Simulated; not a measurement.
Results of a calculation; reference values are marked as such.
Q: Successive ionisation energies (eV) of one element, from differences of total energies of ions in their ground configurations, starting at charge 66: 7723.5, 7899.0, 8076.0, 8254.3, 8731.0, 8884.0, 9037.4, 9191.1, 10198.4, 10368.5, 10730.8, 10880.6, 22890, 23303, 23717, 24133, 27866, 28366, 29055, 29428, 116894, 118656. Level of theory: Dirac Kohn-Sham, relativistic LDA (MacDonald-Vosko exchange, VWN5 correlation), spin-unpolarised, spherical densities, finite nucleus; open shells fill j = l - 1/2 first; Fermi nuclear charge, rms radius 5.7211 fm (a radial shooting solver on a logarithmic mesh with Libxc functionals). Which element is it?

A: Radium (Z = 88). The first species listed is Ra66+ in [Ar] 3d4, the last Ra87+ in 1s1.

Timing: 22 timed runs behind this took 0.02 to 0.1 s of wall time each (median 0.07 s), on one thread (processor not recorded).
